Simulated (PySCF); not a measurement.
# How methods differ on the ionisation energy of Md⁹⁶⁺

Md⁹⁶⁺ [He] 2s2 2p1 [2p1/2^1, M_J = 1/2] → Md⁹⁷⁺ [He] 2s2, as a difference of total energies. All numbers are calculated (PySCF 2.14, the two-component X2C-1e Hamiltonian, in an even-tempered Gaussian basis (16 s from 110 bohr⁻², ratio 2.4; 14 p from 140 bohr⁻², ratio 2.4; 5 d from 440 bohr⁻², ratio 2.6; 4 f from 660 bohr⁻², ratio 2.6)). Correlated levels: nothing frozen; the 26 highest virtual spinors dropped. "Screened" scales the spin-orbit matrix elements by Boettger's factors to mimic the two-electron term; Breit and QED terms are absent.

```json
{"method": "GHF (spin-free)", "ionisation energy (eV)": "35217.3"}
{"method": "GMP2 (spin-free)", "ionisation energy (eV)": "35217.8"}
{"method": "GHF (screened spin-orbit)", "ionisation energy (eV)": "40195.5"}
{"method": "GMP2 (screened spin-orbit)", "ionisation energy (eV)": "40192.2"}
```

Question: How much does correlation contribute at GMP2 (screened spin-orbit)?

Answer: 40192.2 − (40195.5) = -3.3 eV, measured against GHF (screened spin-orbit).

For this ion Breit and QED terms and the two-electron picture change, all absent here, outweigh the correlation shift from GHF to GMP2.

The spin-free rows lack the spin-orbit shift.

For comparison: 40100 ± 400 eV (theoretical estimate listed by NIST; NIST Atomic Spectra Database, ionization energies).
